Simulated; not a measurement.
Species: the hassium ion Hs5+. Configuration: [Rn] 5f14 6d3 (the NIST ground configuration). Method: Dirac Kohn-Sham, LDA (Slater exchange, Perdew-Wang correlation), spin-unpolarised, spherical densities, point nucleus; open shells fill j = l - 1/2 first; computed with a radial shooting solver on a logarithmic mesh with Libxc functionals.

Unscreened Slater integrals over Kohn-Sham orbitals (hartree). Large and small components are both included. Empty in this configuration: 6d5/2.

integral,value
"F0(6d3/2,6d3/2)",0.54208
"F2(6d3/2,6d3/2)",0.29563
"F0(6d3/2,6p3/2)",0.59612
"F2(6d3/2,6p3/2)",0.31223
"G1(6d3/2,6p3/2)",0.37716
"G3(6d3/2,6p3/2)",0.23836
"F0(6d3/2,5f7/2)",0.66185
"F2(6d3/2,5f7/2)",0.21824
"G3(6d3/2,5f7/2)",0.077482
"G5(6d3/2,5f7/2)",0.061398
"F0(6d3/2,5f5/2)",0.66415
"F2(6d3/2,5f5/2)",0.21343
"G1(6d3/2,5f5/2)",0.083523
"G3(6d3/2,5f5/2)",0.072666
"F0(6d3/2,6d5/2)",0.52955
"F2(6d3/2,6d5/2)",0.28847
"G2(6d3/2,6d5/2)",0.28727
"G4(6d3/2,6d5/2)",0.19522
"F0(6p3/2,6p3/2)",0.67783
"F2(6p3/2,6p3/2)",0.37343
"F0(6p3/2,5f7/2)",0.79407
"F2(6p3/2,5f7/2)",0.31898
"G2(6p3/2,5f7/2)",0.15703
"G4(6p3/2,5f7/2)",0.12439
"F0(6p3/2,5f5/2)",0.79811
"F2(6p3/2,5f5/2)",0.31397
"G2(6p3/2,5f5/2)",0.14751
"G4(6p3/2,5f5/2)",0.11804
"F0(6p3/2,6d5/2)",0.57817
"F2(6p3/2,6d5/2)",0.29621
"G1(6p3/2,6d5/2)",0.34377
"G3(6p3/2,6d5/2)",0.21789
"F0(5f7/2,5f7/2)",1.1164
"F2(5f7/2,5f7/2)",0.56553
"F4(5f7/2,5f7/2)",0.37512
"F6(5f7/2,5f7/2)",0.27793
"F0(5f7/2,5f5/2)",1.1299
"F2(5f7/2,5f5/2)",0.57214
"F4(5f7/2,5f5/2)",0.37957
"G2(5f7/2,5f5/2)",0.57063
"G4(5f7/2,5f5/2)",0.37874
"G6(5f7/2,5f5/2)",0.28070
"F0(5f7/2,6d5/2)",0.63599
"F2(5f7/2,6d5/2)",0.19970
"F4(5f7/2,6d5/2)",0.10184
"G1(5f7/2,6d5/2)",0.074924
"G3(5f7/2,6d5/2)",0.066133
"G5(5f7/2,6d5/2)",0.052960
"F0(5f5/2,5f5/2)",1.1441
"F2(5f5/2,5f5/2)",0.57953
"F4(5f5/2,5f5/2)",0.38472
"F0(5f5/2,6d5/2)",0.63805
"F2(5f5/2,6d5/2)",0.19512
"F4(5f5/2,6d5/2)",0.098187
"G1(5f5/2,6d5/2)",0.068800
"G3(5f5/2,6d5/2)",0.061973
"G5(5f5/2,6d5/2)",0.049956
"F0(6d5/2,6d5/2)",0.51814
"F2(6d5/2,6d5/2)",0.28324
"F4(6d5/2,6d5/2)",0.19247

Time and hardware: the run behind this needed 0.2 s on one thread (processor not recorded).
